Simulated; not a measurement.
## Worked example: GeH(CH3)2Cl → GeH(CH3)Cl + CH3

Species: GeH(CH3)2Cl, singlet; GeH(CH3)Cl, doublet; CH3 (methyl radical) `[CH3]`, doublet. 

Shapes, held fixed at every level: PBE0-D4/def2-TZVP. Programs: an electronic-structure code. The zero-point and thermal change to 298 K, harmonic and unscaled (PBE0-D4/def2-TZVP), is -16.2 kJ/mol.

At CCSD(T)/def2-TZVPP; 1 Eh = 2625.50 kJ/mol:

| species | energy (Eh) |
| --- | --- |
| GeH(CH3)2Cl | -2615.674524 |
| GeH(CH3)Cl | -2575.776502 |
| CH3 | -39.761719 |

Question: Work out ΔH(298 K) of the reaction at this level.

Answer: 
1. Products less reactants: (-2575.776502) + (-39.761719) − [(-2615.674524)] = 0.136303 Eh = +357.9 kJ/mol.
2. With the thermal change: +357.9 + (-16.2) = +341.7 kJ/mol.

Other levels give +230.5 (HF/def2-TZVPP) to +356.2 kJ/mol (MP2/def2-TZVPP). No measured value is set beside it here. Open shells run unrestricted unless RO is named. Relativity is left out for Ge unless named. Correlated rows may include outer-core shells of Ge, which these sets cover unevenly.

Cost: 13 timed runs behind this (inputs of 4 to 11 atoms) took 2.4 s to 2.7 min of wall time each (median 6 s), on 2 to 4 threads of Arm Neoverse V2 (where recorded). Some hosts were shared, and the program was a development build.
